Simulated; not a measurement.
The gradient vanishes at this geometry of [Cl2GeH]+.

```xyz
4

Cl    -0.9328    -1.7616     0.0339
Ge     0.1476    -0.0014    -0.0017
Cl    -0.8978     1.7801    -0.0120
H      1.6829    -0.0170    -0.0202
```
Charge +1, spin multiplicity 1.

Problem. Is this stationary point a minimum or a saddle point for PBE/def2-TZVP, restricted? Give the evidence from the Hessian.

Solution. Minimum. Vibrational wavenumbers (cm⁻¹): 148, 427, 463, 521, 646, 2129. Another start of this set ends 8.60 kcal/mol lower at this level (bonds 2 Cl–Ge, 1 Cl–H; Cs).
